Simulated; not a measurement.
The technetium ion Tc+, 42 electrons, occupied as [Kr] 5s2 4d(up 2, down 2) (spins set by hand, not the high-spin state).

Method: scalar-relativistic Kohn-Sham, SCAN, spin-polarised, spherical densities, finite nucleus; meta-GGA in the generalised Kohn-Sham scheme; Fermi nuclear charge, rms radius 4.4112 fm; computed with a radial shooting solver on a logarithmic mesh with Libxc functionals.

Energy parts (eV):
total: -116628.684
kinetic: 120431.282
electron-nucleus: -280574.896
Hartree: 47014.241
exchange-correlation: -3499.311

Orbitals (lengths in bohr, moments of r in powers of bohr):
orbital  occ.  eigenvalue (eV)      <r>      <r^4>
1s          2        -20925.08  0.03429  6.533e-06
2s          2        -3009.719   0.1495   0.001196
2p          6        -2691.716   0.1304  0.0008597
3s          2        -539.9765   0.4143    0.05969
3p          6        -434.5357   0.4157    0.06571
3d         10        -264.8183   0.3989    0.07023
4s          2         -87.1624    1.055      2.391
4p          6         -58.0560    1.164      3.793
4d          4         -17.0588    1.601      18.25
5s          2         -12.8689    2.911      137.8

The highest occupied level is 5s at -12.869 eV. The density falls to 0.001 e/bohr^3 at r = 4.41 bohr. Summed over all electrons, <r^2> = 46.92 bohr^2, which gives a Langevin (diamagnetic) susceptibility term of -37.2 x 10^-6 cm^3/mol.

Time and hardware: the run behind this took 0.89 s of wall time on one thread (processor not recorded).
